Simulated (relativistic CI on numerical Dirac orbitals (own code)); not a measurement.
**Calculated levels, Rn LXIV**

Computed by Dirac-Coulomb-Breit CI, orbitals from a KLI potential per configuration, QED by a radiative potential, unscaled Slater integrals (own radial code, finite nucleus).

Configurations in the expansion (outside the closed core [Ne]): 3s2.3p6.3d5, 3s2.3p5.3d6, 3s2.3p4.3d7, 3s.3p6.3d6, 3p6.3d7, 3s.3p5.3d7, 3s2.3p6.3d4.4s, 3s2.3p6.3d4.4p, 3s2.3p4.3d6.4s, 3s2.3p6.3d4.4d, 3s2.3p4.3d6.4p, 3s2.3p5.3d5.4s, 3s2.3p6.3d4.4f, 3s.3p5.3d6.4s, 3s2.3p5.3d5.4p, 3s.3p5.3d6.4p, 3s2.3p6.3d3.4s2, 3s.3p6.3d5.4s, 3s2.3p6.3d3.4s.4p, 3p6.3d6.4p. Levels of other configurations are missing.

The lowest level is 3s2.3p6.3d5 2D_5/2, with 27 % of that term; Hund's rules for 3s2.3p6.3d5 give 6S with J = 5/2, of which the calculation keeps J, while another term leads.

| No. | Configuration | Term | J | E (eV) | % | Landé g |
| --- | --- | --- | --- | --- | --- | --- |
| 1 | 3s2.3p6.3d5 | 2D | 5/2 | 0.000 | 27 | 1.231 |
| 2 | 3s2.3p6.3d5 | 6S | 5/2 | 129.808 | 30 | 1.313 |
| 3 | 3s2.3p6.3d5 | 4G | 7/2 | 143.356 | 30 | 1.156 |
| 4 | 3s2.3p6.3d5 | 2H | 11/2 | 144.384 | 47 | 1.085 |
| 5 | 3s2.3p6.3d5 | 4D | 3/2 | 146.152 | 37 | 1.113 |
| 6 | 3s2.3p6.3d5 | 2G | 9/2 | 152.129 | 36 | 1.121 |
| 7 | 3s2.3p6.3d5 | 2D | 5/2 | 157.328 | 39 | 1.117 |
| 8 | 3s2.3p6.3d5 | 2F | 7/2 | 162.480 | 39 | 1.057 |
| 9 | 3s2.3p6.3d5 | 2S | 1/2 | 163.596 | 36 | 1.727 |
| 10 | 3s2.3p6.3d5 | 2D | 3/2 | 185.824 | 66 | 0.804 |
| 11 | 3s2.3p6.3d5 | 6S | 5/2 | 271.481 | 39 | 1.325 |
| 12 | 3s2.3p6.3d5 | 4G | 11/2 | 282.515 | 51 | 1.086 |
| 13 | 3s2.3p6.3d5 | 4D | 7/2 | 282.650 | 52 | 1.203 |
| 14 | 3s2.3p6.3d5 | 4G | 9/2 | 285.127 | 65 | 1.135 |
| 15 | 3s2.3p6.3d5 | 2I | 13/2 | 288.233 | 100 | 1.060 |
| 16 | 3s2.3p6.3d5 | 4D | 1/2 | 292.433 | 79 | 0.406 |
| 17 | 3s2.3p6.3d5 | 4P | 3/2 | 293.296 | 54 | 1.150 |
| 18 | 3s2.3p6.3d5 | 2F | 5/2 | 294.494 | 42 | 1.019 |
| 19 | 3s2.3p6.3d5 | 2H | 9/2 | 300.514 | 53 | 1.090 |
| 20 | 3s2.3p6.3d5 | 2G | 7/2 | 303.727 | 61 | 0.974 |
| 21 | 3s2.3p6.3d5 | 2D | 3/2 | 306.562 | 82 | 0.856 |
| 22 | 3s2.3p6.3d5 | 4F | 5/2 | 306.873 | 66 | 1.044 |
| 23 | 3s2.3p6.3d5 | 2G | 7/2 | 314.607 | 49 | 1.020 |
| 24 | 3s2.3p6.3d5 | 4P | 1/2 | 314.889 | 49 | 1.731 |
| 25 | 3s2.3p6.3d5 | 2G | 9/2 | 325.799 | 81 | 1.099 |
| 26 | 3s2.3p6.3d5 | 2P | 3/2 | 345.041 | 74 | 1.170 |
| 27 | 3s2.3p6.3d5 | 2D | 5/2 | 350.549 | 82 | 1.167 |
| 28 | 3s2.3p6.3d5 | 4P | 5/2 | 426.178 | 33 | 1.250 |
| 29 | 3s2.3p6.3d5 | 2F | 7/2 | 437.714 | 28 | 1.169 |
| 30 | 3s2.3p6.3d5 | 2H | 11/2 | 438.924 | 53 | 1.066 |

Energies count from the lowest computed level.

The mean weight of the leading LS term, summed over parents, in these 30 levels is 53 %, and that of the leading jj configuration (from the same eigenvectors) 99 %, so jj coupling describes them better and the LS labels are nominal.

At this charge energies of transitions that change n are usually good to better than 1 %, and those within a shell (Δn = 0) to a few per cent.

LS names give the leading component of a level, which can be under half, so a name can repeat, a term be missing and a line seem to break the LS rules.

Cost: the calculation behind this took 17 s of wall time on one thread (processor not recorded).
